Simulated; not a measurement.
Species: the plutonium ion Pu49+. Configuration: [Kr] 4d9. Calculated with a radial shooting solver on a logarithmic mesh with Libxc functionals: scalar-relativistic Kohn-Sham, r2SCAN, spin-polarised, spherical densities, finite nucleus; open shells are filled with parallel spins first (spin-orbit coupling, left out, can overturn this in heavy ions); meta-GGA in the generalised Kohn-Sham scheme; Fermi nuclear charge, rms radius 5.8948 fm.

Unscreened Slater integrals over Kohn-Sham orbitals (eV). They are taken over the spin-up orbitals. Empty in this configuration: 5s.

| integral | value |
|---|---|
| F0(4d,4d) | 79.532 |
| F2(4d,4d) | 40.490 |
| F4(4d,4d) | 27.603 |
| F0(4d,4p) | 79.389 |
| F2(4d,4p) | 40.595 |
| G1(4d,4p) | 50.438 |
| G3(4d,4p) | 32.348 |
| F0(4d,4s) | 81.478 |
| G2(4d,4s) | 40.629 |
| F0(4d,5s) | 56.603 |
| G2(4d,5s) | 6.6918 |
| F0(4p,4p) | 79.482 |
| F2(4p,4p) | 41.300 |
| F0(4p,4s) | 81.515 |
| G1(4p,4s) | 54.515 |
| F0(4p,5s) | 56.602 |
| G1(4p,5s) | 5.9382 |
| F0(4s,4s) | 83.818 |
| F0(4s,5s) | 57.274 |
| G0(4s,5s) | 4.3399 |
| F0(5s,5s) | 47.908 |

Derived for the open shells (J is the average intra-shell exchange parameter used in DFT+U). 4d: Racah B = F2/49 - 5 F4/441 = 0.5134 eV, C = 35 F4/441 = 2.191 eV, C/B = 4.27, F4/F2 = 0.682, J = (F2 + F4)/14 = 4.864 eV.

Run time: the run behind this took 0.18 s of wall time on one thread (processor not recorded).
